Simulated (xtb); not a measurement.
C₃H₄N₂, charge +2, singlet, at a GFN2-xTB geometry of the parent state (a state made from the parent by changing its charge); xtb with GFN1-xTB.

Here is a job for xtb.
```
$ xtb mol.xyz --gfn 1 --chrg 2 --uhf 0 --json

# file mol.xyz
9

C     -0.87926852    -0.76339748     0.04858548
C     -0.96202246     0.56432664    -0.25421761
N      0.31805837     1.03809943    -0.18491635
C      1.10334047    -0.01349464     0.15238088
N      0.41157672    -1.10582153     0.29859860
H     -1.66205207    -1.49245763     0.10269600
H     -1.79241603     1.19152933    -0.50441862
H      0.61008633     1.98662468    -0.35368542
H      2.16463922     0.06375122     0.27913983
```

Task: Write the output that xtb gives for this input, abridged.

Result: 
```
   ID    Z sym.   atoms
    1    6 C      1, 2, 4
    2    7 N      3, 5
    3    1 H      6-9

           -------------------------------------------------
          |                Calculation Setup                |
           -------------------------------------------------

           -------------------------------------------------
          |                 G F N 1 - x T B                 |
           -------------------------------------------------

          ...................................................
          :                      SETUP                      :
          :.................................................:
          :  # basis functions                  28          :
          :  # atomic orbitals                  28          :
          :  # shells                           18          :
          :  # electrons                        24          :
          :  # halogen bonds                     0          :
          :  max. iterations                   250          :
          :  Hamiltonian                  GFN1-xTB          :
          :  restarted?                      false          :
          :  GBSA solvation                  false          :
          :  PC potential                    false          :
          :  electronic temp.          300.0000000     K    :
          :  accuracy                    1.0000000          :
          :  -> integral cutoff          0.2500000E+02      :
          :  -> integral neglect         0.1000000E-07      :
          :  -> SCF convergence          0.1000000E-05 Eh   :
          :  -> wf. convergence          0.2000000E-04 e    :
          :  Broyden damping             0.4000000          :
          :  net charge                          2          :
          :  unpaired electrons                  0          :
          ...................................................

 iter      E             dE          RMSdq      gap      omega  full diag
   1    -13.6645804 -0.136646E+02  0.698E+00    0.33       0.0  T
   2    -13.3697354  0.294845E+00  0.778E+00    0.55       1.0  T
   3    -13.6520122 -0.282277E+00  0.396E+00    0.86       1.0  T
   4    -13.6537896 -0.177740E-02  0.244E+00    0.57       1.0  T
   5    -13.6801978 -0.264082E-01  0.178E+00    0.52       1.0  T
   6    -13.7058641 -0.256664E-01  0.480E-01    0.11       1.0  T
   7    -13.6457171  0.601470E-01  0.242E+00    0.02       1.0  T
   8    -13.6924182 -0.467011E-01  0.128E+00    0.27       1.0  T
   9    -13.6961034 -0.368526E-02  0.110E+00    0.22       1.0  T
  10    -13.6978175 -0.171405E-02  0.102E+00    0.19       1.0  T
  11    -13.7082428 -0.104253E-01  0.185E-02    0.08       1.8  T
  12    -13.7081850  0.578462E-04  0.762E-02    0.08       1.0  T
  13    -13.7082453 -0.603079E-04  0.104E-02    0.08       3.2  T
  14    -13.7082438  0.144865E-05  0.155E-02    0.08       2.2  T
  15    -13.7082457 -0.187376E-05  0.796E-03    0.08       4.2  T
  16    -13.7082463 -0.644180E-06  0.141E-03    0.08      23.7  T
  17    -13.7082464 -0.197926E-07  0.268E-04    0.08     124.3  T
  18    -13.7082464 -0.743327E-09  0.244E-05    0.08    1364.7  T
  19    -13.7082464 -0.365930E-11  0.164E-05    0.08    2033.7  T

   *** convergence criteria satisfied after 19 iterations ***

         :::::::::::::::::::::::::::::::::::::::::::::::::::::
         ::                     SUMMARY                     ::
         :::::::::::::::::::::::::::::::::::::::::::::::::::::
         :: total energy             -13.502527568473 Eh    ::
         :: gradient norm              0.193044572558 Eh/a0 ::
         :: HOMO-LUMO gap              0.080064895694 eV    ::
         ::.................................................::
         :: SCC energy               -13.708246362975 Eh    ::
         :: -> electrostatic           0.514024962420 Eh    ::
         :: repulsion energy           0.208384130613 Eh    ::
         :: dispersion energy         -0.002665336112 Eh    ::
[...]
         2        2.0000           -1.2782617             -34.7833
         3        2.0000           -1.1828298             -32.1864
         4        2.0000           -1.1444574             -31.1423
         5        2.0000           -1.1329261             -30.8285
         6        2.0000           -1.1031287             -30.0177
         7        2.0000           -1.0740516             -29.2264
         8        2.0000           -1.0396666             -28.2908
         9        2.0000           -1.0327619             -28.1029
        10        2.0000           -1.0095019             -27.4699
        11        2.0000           -0.9729078             -26.4742
        12        1.6494           -0.9569607             -26.0402 (HOMO)
        13        0.3506           -0.9540184             -25.9602 (LUMO)
        14                         -0.7677974             -20.8928
        15                         -0.7381666             -20.0865
        16                         -0.5614264             -15.2772
        17                         -0.5559414             -15.1279
        18                         -0.5391573             -14.6712
        19                         -0.5322450             -14.4831
        20                         -0.3936608             -10.7121
        21                         -0.2831604              -7.7052
        22                         -0.2737547              -7.4492
        23                         -0.2043050              -5.5594
       ...                                ...                  ...
        28                          0.1635286               4.4498
      -------------------------------------------------------------
                  HL-Gap            0.0029423 Eh            0.0801 eV
             Fermi-level           -0.9554895 Eh          -26.0002 eV

  Mulliken/CM5 charges         n(s)   n(p)   n(d)
     1C     0.31180  0.33920   1.117  2.571  0.000
     2C     0.31392  0.33501   1.128  2.558  0.000
     3N    -0.12543 -0.48529   1.445  3.680  0.000
     4C     0.44491  0.54506   1.087  2.468  0.000
     5N    -0.04371 -0.23126   1.515  3.529  0.000
     6H     0.23487  0.30088   0.765  0.000  0.000
     7H     0.23684  0.30200   0.763  0.000  0.000
     8H     0.38640  0.58008   0.614  0.000  0.000
     9H     0.24039  0.31432   0.760  0.000  0.000

Wiberg/Mayer (AO) data.
largest (>0.10) Wiberg bond orders for each atom

 ---------------------------------------------------------------------------
     #   Z sym  total        # sym  WBO       # sym  WBO       # sym  WBO
 ---------------------------------------------------------------------------
     1   6 C    3.566 --     5 N    1.460     2 C    1.045     6 H    0.916
                             4 C    0.122
     2   6 C    3.532 --     3 N    1.493     1 C    1.045     7 H    0.917
     3   7 N    3.539 --     2 C    1.493     4 C    1.088     8 H    0.817
                             5 N    0.127
     4   6 C    3.519 --     5 N    1.318     3 N    1.088     9 H    0.913
                             1 C    0.122
     5   7 N    2.933 --     1 C    1.460     4 C    1.318     3 N    0.127
     6   1 H    0.937 --     1 C    0.916
     7   1 H    0.933 --     2 C    0.917
     8   1 H    0.846 --     3 N    0.817
     9   1 H    0.936 --     4 C    0.913
 ---------------------------------------------------------------------------

Topologies differ in total number of bonds
Writing topology from bond orders to xtbtopo.mol

 dipole moment from electron density (au)
     X       Y       Z
  -0.3712   1.4368  -0.3658  total (Debye):    3.885

           -------------------------------------------------
          | TOTAL ENERGY              -13.502527568473 Eh   |
          | GRADIENT NORM               0.193044572558 Eh/α |
          | HOMO-LUMO GAP               0.080064895694 eV   |
           -------------------------------------------------

normal termination of xtb
```
